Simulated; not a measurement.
`C/C=C(\O)[SiH3]` + `[Cl][SnH3]` → `[SiH3][SnH2][Cl]` + `C/C=C/O`  (formal exchange of groups at the Si–C bond)

Isolated molecules relaxed with PBE0-D4/def2-TZVP; ΔE leaves out vibrations. CCSD(T)/CBS adds triple-zeta CCSD(T) − MP2 to the extrapolated MP2 energy (def2 sets, frozen cores). Double bonds are as drawn, so ΔE can hold a change between cis and trans. DFT in def2-TZVPP. Elements past krypton have def2 core potentials. For Sn outer-core shells are correlated without core-valence functions, which leaves a few kJ/mol of doubt a bond. Each species was taken in one conformer, which may not be the lowest.

`C/C=C(\O)[SiH3]`:

Z-matrix (Å, degrees):
```
C
C 1 1.489
H 1 1.089 2 111.4
H 1 1.095 2 110.9 3 -120.7
H 1 1.094 2 110.9 3 121.0
C 2 1.336 1 125.4 3 3.3
H 2 1.085 1 117.7 3 -177.0
Si 6 1.868 2 121.1 1 178.9
O 6 1.375 2 119.3 1 0.8
H 8 1.483 6 109.5 2 7.1
H 8 1.489 6 110.8 2 -114.6
H 8 1.491 6 109.4 2 128.0
H 9 0.959 6 110.2 2 -171.1
```

`[Cl][SnH3]`:

```xyz
5

Cl    0.654   -1.986   -0.494
Sn   -0.056    0.171    0.042
H    -1.418   -0.018    1.042
H    -0.428    0.925   -1.435
H     1.248    0.909    0.845
```

`[SiH3][SnH2][Cl]`:

```xyz
8

Si    1.309   -0.088   -0.362
Sn   -1.174    0.245    0.168
Cl   -1.663   -1.340    1.828
H     1.728    0.877   -1.412
H     1.516   -1.475   -0.847
H     2.099    0.144    0.873
H    -1.572    1.750    0.865
H    -2.244   -0.112   -1.112
```

`C/C=C/O`:

```xyz
10

C     1.234    0.721    0.063
C    -0.057    0.110   -0.366
C    -0.807   -0.653    0.420
O    -1.986   -1.240    0.102
H     1.205    1.813   -0.002
H     1.469    0.456    1.097
H     2.067    0.386   -0.563
H    -0.393    0.308   -1.384
H    -0.523   -0.883    1.442
H    -2.211   -1.019   -0.808
```

```json
{"species": "`C/C=C(\\O)[SiH3]`", "B2PLYP energy (Eh)": "-483.62344"}
{"species": "`[Cl][SnH3]`", "B2PLYP energy (Eh)": "-675.99196"}
{"species": "`[SiH3][SnH2][Cl]`", "B2PLYP energy (Eh)": "-966.58326"}
{"species": "`C/C=C/O`", "B2PLYP energy (Eh)": "-193.04686"}
```

(1) Work out ΔE.

Largest T1 diagnostic among the species: 0.012.

Answers

(1) ΔE = (-966.58326) + (-193.04686) − (-483.62344) − (-675.99196) = -0.01472 Eh = -0.40 eV. CCSD(T)/CBS gives -0.41 eV.

The D4 term adds +0.03 eV with B3LYP and +0.02 eV with PBE0; it sums over pairs of atoms, weighted by their polarisabilities, and B3LYP, whose exchange is more repulsive, gets the larger term. In def2-TZVPP, CCSD(T) changes the Hartree–Fock value by +0.03 eV (the triples alone add +0.02 eV) and MP2 changes it by +0.03 eV.

B3LYP here is the variant with VWN-RPA as its local correlation; programs differ in this.

Wall-clock times of runs on species here (5 to 13 atoms): PBE0-D4/def2-TZVPP single point (4 runs), 1.1 to 5.5 s each on 2 to 4 threads; PBE0-D4/def2-TZVP relaxation (4 runs), 5.5 to 38 s each on 2 to 4 threads; CCSD(T)/def2-TZVPP single point (4 runs), 5.5 s to 3.3 min each on 2 to 4 threads; PBE0-D4/def2-TZVP vibrational analysis (3 runs), 15 s to 2.5 min each on 2 threads. They ran on Arm Neoverse V1 or Intel Xeon Platinum 8488C (where recorded). Some hosts were shared with other jobs. The program was a development build.
